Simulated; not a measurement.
Kinetic energies: the exact non-interacting value of the Kohn-Sham orbitals and orbital-free approximations, in hartree. Species: Ba2+ [Xe]; Ac2+ [Rn] 7s1; Si3+ [Ne] 3s1; Eu+ [Xe] 4f7 6s1. Calculated with a radial shooting solver on a logarithmic mesh with Libxc functionals: non-relativistic Kohn-Sham, PBE, spin-polarised, spherical densities, point nucleus. Every spin shell is full or empty, so the densities are truly spherical. Functionals are evaluated on that one density, not self-consistently.

functional         Ba2+     Ac2+     Si3+      Eu+
exact           7882.52  23720.5  286.738  10423.1
Thomas-Fermi     7476.4    22666   265.12   9900.4
von Weizsacker   3157.4   8101.4   183.14   4012.4
TF + vW           10634    30767   448.26    13913
TF + vW/5        8107.9    24286   301.75    10703
APBEK            7889.1    23735   287.68    10426
revAPBEK         7902.2    23766   288.82    10443
Thakkar          7832.0    23532   286.86    10347
Pearson          7810.4    23533   281.86    10326
LKT              9328.7    27350   380.65    12245
PG1              9016.0    26547   363.34    11847
DePristo-Kress   7871.6    23676   287.08    10402
Ernzerhof        7847.7    23613   287.64    10371

Run times: 4 timed runs behind this needed 0.1 to 0.29 s of wall time each, on one thread (processor not recorded).
